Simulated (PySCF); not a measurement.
**Dipole moment and polarisability of (H2Al-mu-Me)2**

Compound: (H2Al-mu-Me)2, C₂H₁₀Al₂.
Geometry (PBE0-D3(BJ)/def2-SVP, Å), atoms numbered from 1 in this order:
```xyz
14
C2H10Al2 angstrom
Al     0.1076   -0.8223    0.9997
H      0.2045   -0.2253    2.4675
H      0.1176   -2.3787    0.6836
C     -1.6787    0.0641    0.2360
Al    -0.1128    0.7940   -1.0107
H     -0.1354    2.3601   -0.7522
H     -0.2125    0.1407   -2.4544
C      1.6821   -0.0508   -0.2141
H     -2.2570    0.1752   -0.7015
H     -2.1064   -0.8796    0.6256
H     -1.9890    0.8716    0.9145
H      2.2457   -0.1521    0.7330
H      2.0913    0.9060   -0.5924
H      2.0236   -0.8468   -0.8912
```

Level: PBE0/def2-SVPD (PySCF), static field, nuclei fixed, core orbitals frozen in the response. The polarisability tensor in these axes (au):

```
x   86.52 -0.94 -0.63
y   -0.94 80.41 -5.47
z   -0.63 -5.47 83.02
```

Diagonalise the tensor; give its mean and Δα, where Δα² is half the sum of the squared differences of the eigenvalues.

Principal values 75.98, 86.63 and 87.35 au; mean 83.32 au = 12.35 Å³ = 13.74 × 10⁻⁴⁰ C²·m²/J; Δα = 11.03 au (13 % of the mean).

What is the dipole moment?

0.08 D at this geometry.

What are the principal values of the traceless quadrupole moment, Θ = ½Σq(3rr − r²1), about the centre of nuclear charge?

-7.71, -5.97, 13.68 D·Å. The values depend on the origin, since the dipole doesn't vanish. The electronic extent ⟨r²⟩ about the same centre is 587 bohr², a root-mean-square distance of 1.85 Å for the 48 electrons.

Estimate the molar refractivity from the static electronic polarisability.

Lorentz–Lorenz: R = (4π/3)N_A α = 2.5225 cm³/(mol·Å³) × 12.35 Å³ = 31.1 cm³/mol, in the limit of long wavelengths.

Find the Langevin capture rate constant for H3O+ (19.018 u) meeting this molecule (88.041 u), k = 2.342 × 10⁻⁹ cm³/s × √(α in Å³ / reduced mass in u).

The reduced mass is 15.64 u, so k = 2.08 × 10⁻⁹ cm³/s.

What would n − 1 = 2πNα be for an ideal gas of these molecules at 500 K and 1 atm, electronic part alone?

N = p/kT = 1.4678 × 10¹⁹ cm⁻³, so n − 1 = 2π × N × 12.35 × 10⁻²⁴ cm³ = 1139 × 10⁻⁶ at long wavelengths, for an ideal gas.

What depolarisation ratio follows for Rayleigh scattering of linearly polarised light, taking the static tensor?

ρ = 3Δα²/(45ᾱ² + 4Δα²) = 365.0/(312389 + 486.6) = 0.00117.

Geometry: PBE0-D3(BJ)/def2-SVP; no solvent, vibrations or thermal averaging.

The TDDFT PBE0/def2-SVPD run behind this (14 atoms in its input) took 23 s on one thread of Arm Neoverse V1, with a peak memory of 0.78 GiB. The host was shared with other jobs.
